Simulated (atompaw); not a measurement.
## Pseudopotential generation for lanthanum (La): PAW (atompaw), LDA (PW92), scalar-relativistic.

Input for atompaw 4.2.0.5:

```
La 57
LDA-PW scalarrelativistic loggrid 2001 logderivrange -5 5 251
6 6 5 4 0 0
6 0 1.5
6 1 0
5 2 1.5
4 3 0
0 0 0
c
c
c
c
v
v
c
c
c
v
v
c
c
v
v
3
3.00 2.35 2.95 2.70
n
n
y
2.35
n
y
0.35
n
custom rrkj gramschmidtortho besselshape
bessel
2.90
2.95
3.00
3.00
3.00
3.00
1.75
1.75
PWSCFOUT
UPFDX 0.0125d0 UPFXMIN -7.d0 UPFZMESH 57.d0
END
```

Command:

```bash
atompaw < La.input > La.log
```

The program printed (summary file):

```
Completed calculations for La (AE)

 Exchange-correlation type: LDA, Perdew-Wang correlation

 Radial integration grid is logarithmic
 r0 =   1.1779470E-04 h =   6.7142977E-03   n =      2001 rmax =   8.0000000E+01

 Scalar relativistic calculation

 AEatom converged in  32 iterations
   nz     =  57.00
   delta  =       3.784440744746E-15

 All Electron Orbital energies:
  n  l      occupancy      energy
  1  0      2.0000000E+00 -2.8452312E+03
  2  0      2.0000000E+00 -4.5295744E+02
  3  0      2.0000000E+00 -9.6798499E+01
  4  0      2.0000000E+00 -1.9471032E+01
  5  0      2.0000000E+00 -2.8116520E+00
  6  0      1.5000000E+00 -2.6068459E-01
  2  1      6.0000000E+00 -4.0616611E+02
  3  1      6.0000000E+00 -8.1855456E+01
  4  1      6.0000000E+00 -1.4607246E+01
  5  1      6.0000000E+00 -1.5962864E+00
  6  1      0.0000000E+00 -9.3093771E-02
  3  2      1.0000000E+01 -6.0328142E+01
  4  2      1.0000000E+01 -7.5678393E+00
  5  2      1.5000000E+00 -1.9934186E-01
  4  3      0.0000000E+00 -2.7620027E-01

 Total energy
   Total                    :   -16973.71837117436735

 ---
 Completed calculations for La (SC)

 Exchange-correlation type: LDA, Perdew-Wang correlation

 Radial integration grid is logarithmic
 r0 =   1.1779470E-04 h =   6.7142977E-03   n =      2001 rmax =   8.0000000E+01

 Scalar relativistic calculation

 SCatom converged in   4 iterations
   nz     =  57.00
   delta  =       1.752893469358E-15

 Valence Electron Orbital energies:
  n  l      occupancy      energy
   5  0      2.0000000E+00 -2.8116520E+00
   6  0      1.5000000E+00 -2.6068459E-01
   5  1      6.0000000E+00 -1.5962864E+00
   6  1      0.0000000E+00 -9.3093770E-02
   5  2      1.5000000E+00 -1.9934186E-01
   4  3      0.0000000E+00 -2.7620027E-01

 Total energy
   Total                    :   -16973.71837114298614
   Valence                  :     -444.90660623621682

 PAW parameters:
       lmax =            3
         rc =    3.0002549468383508
        irc =         1512
   rc_shape =    2.3560154287795405
    rc_vloc =    2.9602334727014710
    rc_core =    2.7127927560175964
   Vloc: truncated form - Vps(r)=A.sin(qr)/r for r<rc
   Projector type: RRKJ pseudization + Gram-Schmidt ortho.
   Bessel compensation charge shape zeroed at   2.3560E+00

 Number of basis functions     8
 No.   n  nodes  l      Energy         Cp coeff         Occ
  1    5    4    0   -0.2811652E+01  0.1000000E+01  0.2000000E+01
  2    6    5    0   -0.2606846E+00  0.1014750E+01  0.1500000E+01
  3    5    3    1   -0.1596286E+01  0.1000000E+01  0.6000000E+01
  4    6    4    1   -0.9309377E-01  0.5889287E+00  0.0000000E+00
  5    5    2    2   -0.1993419E+00  0.1000000E+01  0.1500000E+01
  6  999    3    2    0.2350000E+01 -0.8493144E+00  0.0000000E+00
  7    4    0    3   -0.2762003E+00  0.1000000E+01  0.0000000E+00
  8  999    1    3    0.3500000E+00  0.1127534E+00  0.0000000E+00

 Eigenvalues of overlap operator (in the basis of projectors):
    1        1.46104328E-01
    2        2.27668565E-01
    3        1.06181653E+00
    4        1.65062838E+00
    5        6.30867722E+00
    6        9.86578545E+00
    7        1.08105040E+01
    8        2.05477281E+01

 Orbital leakage outside PAW augmentation regions
   orb  is_core?  %out_of_sphere
   1 0    T           0.00
   2 0    T           0.00
   3 0    T           0.00
   4 0    T           0.00
   5 0    F           1.19
   6 0    F          85.06
   2 1    T           0.00
   3 1    T          -0.00
   4 1    T           0.00
   5 1    F           4.79
   6 1    F          95.50
   3 2    T          -0.00
   4 2    T           0.00
   5 2    F          44.52
   4 3    F           2.59

 Summary of PAW energies
   Total valence energy     :   -444.90660751601257
   Smooth energy            :     47.34726856714826
   One center               :   -492.25387608316083
   Smooth kinetic           :     14.67522419192980
   Vloc energy              :     23.72126608161653
   Smooth exch-corr         :     -8.29848245278933
   One-center xc            :   -385.05960234018545
```

The run took about 15 s on one core of a shared server CPU.
